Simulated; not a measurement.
C3H9FSi, SMILES `CC[SiH](C)F`. The species carries charge 0 and has multiplicity 1. The geometry is a stationary point of PBE0-D4/def2-TZVP. It is one conformer, not always the lowest.

```xyz
14

C     0.266   -1.764    0.355
C     1.060   -0.462    0.433
Si    0.355    0.933   -0.581
C    -1.392    1.364   -0.117
F     0.356    0.476   -2.125
H     0.733   -2.555    0.947
H    -0.753   -1.636    0.730
H     0.192   -2.122   -0.674
H     2.092   -0.624    0.103
H     1.132   -0.115    1.472
H     1.231    2.133   -0.491
H    -2.056    0.503   -0.229
H    -1.441    1.697    0.924
H    -1.774    2.171   -0.747
```

(1) What is the dipole moment at B3LYP/def2-TZVPP? (An estimate is asked.)

(2) And with PBE, r2SCAN, ωB97M-V? (Best estimate.)

(3) Give the Mulliken charges with B3LYP, ωB97M-V, PBE in def2-TZVPP. (An estimate is asked.)

## Answers

(1) Computed: 1.80 D, with components (-0.39, -0.13, 1.75) D in this frame, pointing from negative to positive charge.

(2) The calculation gave: PBE 1.76 D, r2SCAN 1.79 D, ωB97M-V 1.78 D.

(3) The calculation gave: 
```tsv
atom	B3LYP	ωB97M-V	PBE
C1	-0.27	-0.32	-0.26
C2	-0.23	-0.31	-0.22
Si3	0.65	0.60	0.55
C4	-0.40	-0.46	-0.39
F5	-0.35	-0.33	-0.30
H6	0.09	0.11	0.08
H7	0.08	0.10	0.08
H8	0.10	0.12	0.10
H9	0.08	0.11	0.08
H10	0.07	0.10	0.08
H11	-0.12	-0.07	-0.11
H12	0.10	0.12	0.10
H13	0.10	0.12	0.10
H14	0.11	0.12	0.11
```

B3LYP here is the variant with VWN-RPA as its local correlation; programs differ in this.

Wall-clock times of runs on this molecule (14 atoms): PBE0-D4/def2-TZVPP single point, 1.3 s; B97M-V/def2-TZVPP single point, 3 s; wB97M-V/def2-TZVPP single point, 4.3 s; PBE0-D4/def2-TZVP relaxation, 8 s; PBE0-D4/def2-TZVP vibrational analysis, 81 s. They ran on 4 threads of AMD EPYC 9R45. The hosts were shared with other jobs. The program was a development build.
